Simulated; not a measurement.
Program: an electronic-structure code. Geometries: PBE0-D4/def2-TZVP. ΔE: electronic, gas phase. CCSD(T)/CBS is the MP2 limit (def2-TZVPP, def2-QZVPP) plus CCSD(T) − MP2 in def2-TZVPP, frozen cores. DFT in def2-TZVPP. B3LYP here is the variant with VWN-RPA as its local correlation; programs differ in this. For Ge outer-core shells are correlated without core-valence functions, which leaves a few kJ/mol of doubt a bond. Scalar relativity is left out up to krypton. Each species was taken in one conformer, which may not be the lowest.

`[OH][GeH2][SiH2]S` + `C[SiH](O)O[SiH2]O` → `C[SiH](O)[O][GeH2][OH]` + `O[SiH2][SiH2]S`  (redistribution)

**Question.** Is it downhill or uphill in electronic energy at CCSD(T)/CBS, and by how much? (Estimate.)

**Answer.** The calculation gave: Uphill: ΔE = +88.5 kJ/mol.

**Question.** What do these levels give: r2SCAN-D4, PBE0-D4, B3LYP-D4, ωB97X-V, ωB97M-V, B2PLYP, CCSD/def2-TZVPP, CCSD(T)/def2-TZVPP, HF/def2-QZVPP, MP2/def2-QZVPP, MP2/CBS(def2), CCSD/CBS(def2)? (Best estimate.)

**Answer.** The calculation gave: r2SCAN-D4 84.9, PBE0-D4 82.3, B3LYP-D4 87.6, ωB97X-V 83.0, ωB97M-V 89.2, B2PLYP 88.9, CCSD/def2-TZVPP 87.2, CCSD(T)/def2-TZVPP 84.5, HF/def2-QZVPP 93.8, MP2/def2-QZVPP 90.6, MP2/CBS(def2) 92.1, CCSD/CBS(def2) 91.2 kJ/mol.

Largest T1 diagnostic among the species: 0.012.

In def2-TZVPP, CCSD(T) changes the Hartree–Fock value by −8.6 kJ/mol (the triples alone add −2.7 kJ/mol) and MP2 changes it by −5.0 kJ/mol. From PBE to PBE0 (25 % exact exchange), in def2-TZVPP and without D4, ΔE moves by +4.9 kJ/mol.

Wall times of runs on species here (10 to 14 atoms): PBE0-D4/def2-TZVPP single point (4 runs), 1.9 to 4.3 s each on 2 to 4 threads, plus one NVIDIA H100 GPU for 2 of the runs; PBE0-D4/def2-TZVP vibrational analysis, 2.7 min on 2 threads. They ran on various AMD EPYC and Arm Neoverse processors. The hosts and some GPUs were shared, and the program was a development build.
